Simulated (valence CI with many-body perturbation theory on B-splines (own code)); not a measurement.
At⁶³⁺: key properties

Calculated by valence CI with perturbative core correlation (CI+MBPT): four valence electrons over a frozen Dirac-Fock core [Ar], a basis of 7 s, 7 p, 8 d, 6 f, 4 g, 1 h functions for each j, with the one-electron correlation potential Σ1, the two-electron term Σ2, the three-electron term Σ3, Breit, model QED; selected CI, second order for the rest, scaled by the run's own slope (own B-spline code, finite nucleus).

The last digits are not significant, and no measured levels were compared; by estimate large intervals hold to a few tenths of a per cent, small ones and those within an open d or f shell to about a per cent. The list stops below the first excitations out of the core. Only levels of the ground parity were solved; by the run's estimate the other parity begins above the list, which can be wrong where configurations are misplaced.

Levels are named by their leading jj configuration (3d3/2^4 stands for four electrons in 3d with j = 3/2), which in mixed levels can hold well under half, so a name can repeat and another be missing.

Rates and lifetimes use the calculated energies. Strong lines usually hold to 10 to 20 %, long lifetimes can be off by a factor of two.

Problem. What is the ground level?

Solution. (3d3/2^4) J=0, composition 61 % 3d⁴ ³P + 23 % 3d⁴ ⁵D + 16 % 3d⁴ ¹S.

Problem. How well does LS coupling describe the low levels?

Solution. Among the lowest 14 levels the leading LS term, summed over configurations, holds 48 % on average. For single configurations the figures are 48 % in LS and 99 % in jj coupling. Terms mix most in the J = 2 level at 1199300 cm⁻¹, where the leading one holds 25 %.

Problem. What is the ionisation energy?

Solution. 7068.8 eV; NIST lists 7068 ± 19 eV (theoretical).

Timing: the run behind this needed 26 s on one thread of Arm Neoverse V1. The host was shared, so the time is rough.
